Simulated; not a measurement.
Q: The mean radii <r> (bohr) of the occupied orbitals of an atom or ion are listed with their occupations. Calculated with a radial shooting solver on a logarithmic mesh with Libxc functionals: scalar-relativistic Kohn-Sham, LDA (Slater exchange, Perdew-Wang correlation), spin-unpolarised, spherical densities, finite nucleus; Fermi nuclear charge, rms radius of each element as measured or else 0.836 A^(1/3) + 0.57 fm.

orbital  occ.      <r>
1s          2  0.01181
2s          2  0.04953
2p          6  0.04752
3s          2   0.1282
3p          6   0.1346
3d         10   0.1231
4s          2   0.2750
4p          6   0.3005
4d         10   0.3104
4f         14   0.2996
5s          2   0.5557
5p          6   0.6318
5d         10   0.7293
6s          2    1.228
6p          6    1.583
5f         13    1.085
7s          1    3.413

Name the element and its charge.

A: Z = 101, mendelevium, charge +1: Md+ in [Rn] 5f13 7s1. The 1s radius gives Z: for a bare nucleus <r> = (2 gamma + 1)/(2Z) with gamma = sqrt(1 - (Z/c)^2), 0.01164 bohr for Z = 101, and screening makes it slightly larger (0.01181 here). The occupations add up to 100, and the charge is Z minus that.

Time and hardware: the calculation behind this took 0.19 s of wall time on one thread (processor not recorded).
